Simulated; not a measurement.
Species: Pb III. Configuration: [Xe] 4f14 5d10 6s1 6p1 (not the ground configuration).

Calculated with a radial shooting solver on a logarithmic mesh with Libxc functionals: scalar-relativistic Kohn-Sham, BLYP, spin-polarised, spherical densities, finite nucleus; open shells are filled with parallel spins first (spin-orbit coupling, left out, can overturn this in heavy ions); Fermi nuclear charge, rms radius 5.5012 fm.

Energy parts (hartree):
total: -20876.0322
kinetic: 23578.9563
electron-nucleus: -52052.0943
Hartree: 7983.9596
exchange-correlation: -386.8538

Orbitals (lengths in bohr, moments of r in powers of bohr):
| orbital | occ. | eigenvalue (hartree) | <r> | <r^2> |
|---|---|---|---|---|
| 1s up | 1 | -3237.645 | 0.01606 | 0.0003574 |
| 1s down | 1 | -3237.644 | 0.01606 | 0.0003574 |
| 2s up | 1 | -579.7049 | 0.06761 | 0.005422 |
| 2s down | 1 | -579.7042 | 0.06761 | 0.005422 |
| 2p up | 3 | -497.5860 | 0.06143 | 0.004617 |
| 2p down | 3 | -497.5851 | 0.06143 | 0.004617 |
| 3s up | 1 | -139.6699 | 0.1746 | 0.03487 |
| 3s down | 1 | -139.6690 | 0.1746 | 0.03487 |
| 3p up | 3 | -116.1105 | 0.1765 | 0.03612 |
| 3p down | 3 | -116.1095 | 0.1765 | 0.03612 |
| 3d up | 5 | -92.01608 | 0.1599 | 0.02992 |
| 3d down | 5 | -92.01518 | 0.1599 | 0.02992 |
| 4s up | 1 | -32.13364 | 0.3843 | 0.1666 |
| 4s down | 1 | -32.13206 | 0.3843 | 0.1666 |
| 4p up | 3 | -24.40897 | 0.4100 | 0.1910 |
| 4p down | 3 | -24.40723 | 0.4100 | 0.1909 |
| 4d up | 5 | -15.45063 | 0.4310 | 0.2144 |
| 4d down | 5 | -15.44862 | 0.4310 | 0.2143 |
| 4f up | 7 | -5.55957 | 0.4539 | 0.2467 |
| 4f down | 7 | -5.55730 | 0.4538 | 0.2467 |
| 5s up | 1 | -5.97123 | 0.8533 | 0.8158 |
| 5s down | 1 | -5.96717 | 0.8531 | 0.8152 |
| 5p up | 3 | -3.82970 | 0.9766 | 1.076 |
| 5p down | 3 | -3.82441 | 0.9753 | 1.072 |
| 5d up | 5 | -1.44940 | 1.293 | 1.940 |
| 5d down | 5 | -1.43334 | 1.282 | 1.903 |
| 6s up | 1 | -1.07024 | 2.160 | 5.227 |
| 6s down | 0 | -1.02401 | 2.163 | 5.252 |
| 6p up | 1 | -0.68480 | 2.716 | 8.285 |
| 6p down | 0 | -0.64161 | 2.763 | 8.600 |

The highest occupied level is 6p up at -18.634 eV. The configuration is held as typed, so some empty levels lie below it. The spin density at the nucleus is 303.2 e/bohr^3 (1s 0.6, 2s 0.4, 3s 0.2, 4s 0.0, 5s 0.1, 6s 301.8). The electron density at the nucleus is 2.957e+06 e/bohr^3 (large components only). The density falls to 0.001 e/bohr^3 at r = 3.94 bohr. Spin moment in Bohr magnetons: 2. Summed over all electrons, <r^2> = 48.50 bohr^2, which gives a Langevin (diamagnetic) susceptibility term of -38.4 x 10^-6 cm^3/mol.

Run time: the calculation behind this needed 0.44 s of wall time on one thread (processor not recorded).
